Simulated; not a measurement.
The nuclear charge of the thorium ion Th+ is varied continuously with 89 electrons held in [Rn] 6d1 7s2. All-electron calculation, Dirac Kohn-Sham, PBE, spin-unpolarised, spherical densities, point nucleus; open shells are shared between the two j in proportion to 2j + 1. Program: a radial shooting solver on a logarithmic mesh with Libxc functionals. By the Hellmann-Feynman theorem dE/dZ = E(electron-nucleus)/Z, the electronic potential at the nucleus.

Z     E (hartree)  E(electron-nucleus)/Z (hartree)   HOMO  e(HOMO) (eV)  <r> HOMO (bohr)
89    -25786.0825                         -742.997  6d5/2        -2.101            3.658
89.2  -25934.9696                         -745.875  6d5/2        -3.348            3.439
89.4  -26084.4330                         -748.760  6d5/2        -4.696            3.268
89.6  -26234.4741                         -751.652  6d5/2        -6.133            3.128
89.8  -26385.0943                         -754.551  6d5/2        -7.651            3.009
90    -26536.2951                         -757.458  6d5/2        -9.244            2.907
90.2  -26688.0782                         -760.373  6d5/2       -10.908            2.817
90.4  -26840.4450                         -763.297  6d5/2       -12.639            2.736
90.6  -26993.3973                         -766.228  6d5/2       -14.432            2.664
90.8  -27146.9368                         -769.168  7s1/2       -15.985            3.385
91    -27301.0653                         -772.117  7s1/2       -17.578            3.314

The central difference of E at Z = 90 is -757.460 hartree, to compare with the third column; the second derivative is -14.6 hartree.

Run times: 11 timed runs behind this took 0.28 to 0.3 s of wall time each (median 0.29 s), on one thread (processor not recorded).
